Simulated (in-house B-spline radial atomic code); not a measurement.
Results of a calculation; reference values are marked as such.
**the actinium ion Ac²⁺ at several levels of theory**

Ground configuration [Rn] 7s1. All numbers come from an all-electron radial atomic-structure program (B-spline basis), all electrons, at the radial basis limit. Mean-field, RPA, GW and linear-response runs are scalar-relativistic (one-electron X2C), no spin-orbit coupling, without Breit or QED terms, open shells spin-polarised at highest spin; the many-body runs on Dirac-Hartree-Fock orbitals are four-component, and their energies hold both.

Without the two-electron picture change, the correlation of inner shells comes somewhat too large for so heavy an element.

RPA overbinds a lone outer s electron by self-correlation, and G0W0 tends to as well.

**Ionisation energy.** The reference is 17.436 ± 0.006 eV (NIST, semi-empirical).

```tsv
method	value (eV)	minus reference (eV)
minus the highest LDA VWN5 level	15.20	-2.24
LDA VWN5, difference of total energies	17.88	+0.45
minus the highest PBE level	14.95	-2.49
PBE, difference of total energies	17.65	+0.21
G0W0 on PBE	18.01	+0.57
exact exchange + RPA on PBE	18.19	+0.76
exact exchange + RPA + SOSEX on PBE	17.38	-0.06
minus the highest r2SCAN level	15.00	-2.44
r2SCAN, difference of total energies	17.20	-0.23
minus the highest PBE0 level	15.51	-1.92
PBE0, difference of total energies	17.48	+0.04
G0W0 on PBE0	17.95	+0.51
minus the highest B3LYP (VWN-RPA) level	15.49	-1.95
B3LYP (VWN-RPA), difference of total energies	17.71	+0.27
minus the highest CAM-B3LYP level	16.54	-0.90
minus the highest LC-wPBE level	17.36	-0.08
minus the highest Hartree-Fock level	16.67	-0.77
Hartree-Fock, difference of total energies	16.60	-0.83
G0W0 on Hartree-Fock	17.75	+0.32
MP2, difference of total energies	17.60	+0.17
```

**Question.** Which methods come closest, and which lies farthest off?

**Answer.** Closest: PBE0, difference of total energies (+0.04 eV) and exact exchange + RPA + SOSEX on PBE (-0.06 eV). Farthest: minus the highest PBE level (-2.49 eV). The PBE level misses by -2.5 eV while the PBE energy difference misses by +0.21 eV: the semilocal potential lacks the −1/r tail and the energy is convex in the electron number, but total energies at whole numbers are far better.

Time and hardware: 7 timed runs behind this needed 22 to 29 s of wall time each (median 28 s), on one thread (processor not recorded).
